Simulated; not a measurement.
Start from `C[SiH](S)CS` and change one atom or group to get `C[SiH](S)[SeH]`.

PBE0-D4/def2-TZVP geometries, multiplicity 1. Each molecule was computed in one conformer, which needn't be the lowest.

Scalar relativity is left out up to krypton.

```tsv
property	`C[SiH](S)CS`
HOMO–LUMO gap (B3LYP/def2-TZVPP) / eV	6.46
HOMO energy (PBE0/def2-TZVPP) / eV	-6.79
HOMO energy (ωB97M-V/def2-TZVPP) / eV	-8.98
HOMO–LUMO gap (PBE0/def2-TZVPP) / eV	6.97
HOMO energy (PBE/def2-TZVPP) / eV	-5.58
LUMO energy (PBE0/def2-TZVPP) / eV	0.18
```

Q: What does the change do to each property? (An estimate is asked.)

A: The calculation gave: 
```
                             property  `C[SiH](S)[SeH]`  shift
HOMO–LUMO gap (B3LYP/def2-TZVPP) / eV              6.63   0.17
   HOMO energy (PBE0/def2-TZVPP) / eV             -7.11  -0.32
HOMO energy (ωB97M-V/def2-TZVPP) / eV             -9.27  -0.29
 HOMO–LUMO gap (PBE0/def2-TZVPP) / eV              7.14   0.17
    HOMO energy (PBE/def2-TZVPP) / eV             -5.97  -0.39
   LUMO energy (PBE0/def2-TZVPP) / eV              0.03  -0.15
```

With PBE0 the HOMO falls by 0.32 eV and the LUMO falls by 0.15 eV, so the gap widens by about 0.17 eV. PBE moves the HOMO by -0.39 eV and ωB97M-V by -0.29 eV.

B3LYP here is the variant with VWN-RPA as its local correlation; programs differ in this.

Spin–orbit coupling is left out; it splits and shifts lone-pair levels of the heavy atoms by tenths of an eV.

Positive LUMOs are unbound, so they and the gaps depend on the basis.

Wall-clock times of runs on species here (10 to 13 atoms): PBE0-D4/def2-TZVPP single point (2 runs), 4.2 to 5.5 s each; wB97M-V/def2-TZVPP single point (2 runs), 15 to 18 s each; PBE0-D4/def2-TZVP relaxation (2 runs), 40 s each. They ran on 4 threads of Arm Neoverse V1. The hosts were shared with other jobs. The program was a development build.
